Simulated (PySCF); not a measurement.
Spinor energies of Rn⁶¹⁺ (radon, charge +61)

Start: [Ar] 3d7; 3d3/2 filled at m_j = -3/2, -1/2, +1/2, +3/2; 3d5/2 filled at m_j = +1/2, +3/2, +5/2. Calculated with PySCF 2.14 in an uncontracted even-tempered set (15 s from 19 bohr⁻², ratio 2.8; 13 p from 25 bohr⁻², ratio 2.8; 8 d from 25 bohr⁻², ratio 2.8; 3 f from 87 bohr⁻², ratio 3): generalised Hartree-Fock with the X2C-1e Hamiltonian and a Gaussian nucleus; one run each with spin-orbit coupling (SO) switched off, then screened by Boettger's factors.

```json
{"spinor shell": "1s1/2", "electrons": "2", "ε, spin-free (eV)": "-103101.3", "ε, screened SO (eV)": "-103046.2", "weight of nominal j (screened SO)": "1.000", "rms radius, screened SO (bohr)": "0.0169"}
{"spinor shell": "2s1/2", "electrons": "2", "ε, spin-free (eV)": "-22198.2", "ε, screened SO (eV)": "-22178.7", "weight of nominal j (screened SO)": "1.000", "rms radius, screened SO (bohr)": "0.0680"}
{"spinor shell": "2p1/2", "electrons": "2", "ε, spin-free (eV)": "-19472.9", "ε, screened SO (eV)": "-21499.2", "weight of nominal j (screened SO)": "1.000", "rms radius, screened SO (bohr)": "0.0573"}
{"spinor shell": "3s1/2", "electrons": "2", "ε, spin-free (eV)": "-8199.7", "ε, screened SO (eV)": "-8193.7", "weight of nominal j (screened SO)": "1.000", "rms radius, screened SO (bohr)": "0.169"}
{"spinor shell": "3p1/2", "electrons": "2", "ε, spin-free (eV)": "-7401.3", "ε, screened SO (eV)": "-7911.4", "weight of nominal j (screened SO)": "1.000", "rms radius, screened SO (bohr)": "0.161"}
{"spinor shell": "3p3/2", "electrons": "4", "ε, spin-free (eV)": "-7401.3", "ε, screened SO (eV)": "-7203.6", "weight of nominal j (screened SO)": "1.000", "rms radius, screened SO (bohr)": "0.177"}
{"spinor shell": "3d3/2", "electrons": "4", "ε, spin-free (eV)": "-6716.3", "ε, screened SO (eV)": "-6797.2", "weight of nominal j (screened SO)": "0.997", "rms radius, screened SO (bohr)": "0.152"}
{"spinor shell": "3d5/2", "electrons": "3", "ε, spin-free (eV)": "-6716.3", "ε, screened SO (eV)": "-6654.2", "weight of nominal j (screened SO)": "0.998", "rms radius, screened SO (bohr)": "0.156"}
```

(1) Where does 2p3/2 lie, and what is the 2p spin-orbit splitting (screened SO)?

```tsv
quantity	spin-free	screened SO
E (hartree)	-20041.21125	-20097.67803
M_J	9/2	9/2
⟨J²⟩	24.750	24.750
⟨L²⟩	12.000	16.459
⟨S²⟩	3.750	2.490
```

Each row is a mean over spinors that exchange with the open shell spreads, by up to 48.690 eV (3p3/2).

Breit and QED terms are absent; they matter most for the inner s and p1/2 levels.

Densities and radii are taken from the X2C orbitals without a picture-change correction, which distorts them close to the nucleus.

Without spin-orbit coupling the j labels of p, d and f shells carry no meaning; the spin-free column gives the mean over the occupied spinors of each nl shell.

## Answers

(1) At -18708.8 eV, 2790.4 eV above 2p1/2.

Of two timed runs behind this, the shorter took 6.5 s of wall time and the longer 17 s, on one thread of Arm Neoverse N1. The hosts were shared, so the times are rough. Work shared with other runs, such as the integrals, isn't counted.
